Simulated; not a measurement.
All-electron atom: the rutherfordium ion Rf3+ in [Rn] 5f14 7s1 (the NIST ground configuration).

Calculated with a radial shooting solver on a logarithmic mesh with Libxc functionals: Dirac Kohn-Sham, PBE, spin-unpolarised, spherical densities, point nucleus.

Energy parts (Ry):
| part | energy |
|---|---|
| total | -77554.7049 |
| kinetic | 104082.4732 |
| electron-nucleus | -208525.6306 |
| Hartree | 28100.6018 |
| exchange-correlation | -1212.1492 |

Orbitals (lengths in bohr, moments of r in powers of bohr; r(max) is where P^2 peaks; r(90%) holds 90 % of the orbital's charge):
| orbital | occ. | eigenvalue (Ry) | <r> | r(90%) | r(max) | <r^2> |
|---|---|---|---|---|---|---|
| 1s1/2 | 2 | -11599.08 | 0.01119 | 0.0211 | 0.006307 | 0.0001798 |
| 2s1/2 | 2 | -2277.158 | 0.04609 | 0.0738 | 0.03963 | 0.002595 |
| 2p1/2 | 2 | -2201.933 | 0.03659 | 0.0632 | 0.02710 | 0.001733 |
| 2p3/2 | 4 | -1671.968 | 0.04864 | 0.0792 | 0.03777 | 0.002888 |
| 3s1/2 | 2 | -597.8018 | 0.1211 | 0.180 | 0.1130 | 0.01696 |
| 3p1/2 | 2 | -564.0843 | 0.1129 | 0.172 | 0.1038 | 0.01505 |
| 3p3/2 | 4 | -438.0813 | 0.1344 | 0.202 | 0.1247 | 0.02106 |
| 3d3/2 | 4 | -388.3305 | 0.1151 | 0.179 | 0.09488 | 0.01555 |
| 3d5/2 | 6 | -365.0043 | 0.1211 | 0.187 | 0.1002 | 0.01710 |
| 4s1/2 | 2 | -164.3845 | 0.2607 | 0.374 | 0.2505 | 0.07693 |
| 4p1/2 | 2 | -148.7602 | 0.2574 | 0.374 | 0.2456 | 0.07566 |
| 4p3/2 | 4 | -113.9560 | 0.2977 | 0.429 | 0.2846 | 0.1007 |
| 4d3/2 | 4 | -90.32468 | 0.2904 | 0.429 | 0.2708 | 0.09712 |
| 4d5/2 | 6 | -84.32389 | 0.3016 | 0.444 | 0.2813 | 0.1045 |
| 4f5/2 | 6 | -53.19346 | 0.2827 | 0.433 | 0.2329 | 0.09259 |
| 4f7/2 | 8 | -51.48852 | 0.2880 | 0.440 | 0.2374 | 0.09595 |
| 5s1/2 | 2 | -40.50341 | 0.5250 | 0.740 | 0.5055 | 0.3084 |
| 5p1/2 | 2 | -33.94017 | 0.5390 | 0.765 | 0.5144 | 0.3266 |
| 5p3/2 | 4 | -24.61865 | 0.6225 | 0.884 | 0.5906 | 0.4352 |
| 5d3/2 | 4 | -15.27512 | 0.6733 | 0.976 | 0.6198 | 0.5149 |
| 5d5/2 | 6 | -13.91915 | 0.7009 | 1.02 | 0.6429 | 0.5580 |
| 5f5/2 | 6 | -3.46105 | 0.9225 | 1.44 | 0.7354 | 1.018 |
| 5f7/2 | 8 | -3.24051 | 0.9502 | 1.49 | 0.7511 | 1.083 |
| 6s1/2 | 2 | -7.74879 | 1.138 | 1.61 | 1.046 | 1.447 |
| 6p1/2 | 2 | -5.71040 | 1.251 | 1.80 | 1.124 | 1.756 |
| 6p3/2 | 4 | -4.16587 | 1.504 | 2.17 | 1.336 | 2.540 |
| 6d3/2 | 0 | -2.03370 | 2.068 | 3.08 | 1.726 | 4.879 |
| 6d5/2 | 0 | -1.92336 | 2.173 | 3.23 | 1.818 | 5.383 |
| 7s1/2 | 1 | -2.05828 | 2.706 | 3.83 | 2.468 | 8.128 |
| 7p1/2 | 0 | -1.60087 | 3.122 | 4.43 | 2.840 | 10.83 |
| 7p3/2 | 0 | -1.36426 | 3.594 | 5.07 | 3.332 | 14.33 |

The highest occupied level is 7s1/2 at -28.004 eV. The density falls to 0.001 e/bohr^3 at r = 3.81 bohr.

Time and hardware: the calculation behind this took 0.25 s on one thread (processor not recorded).
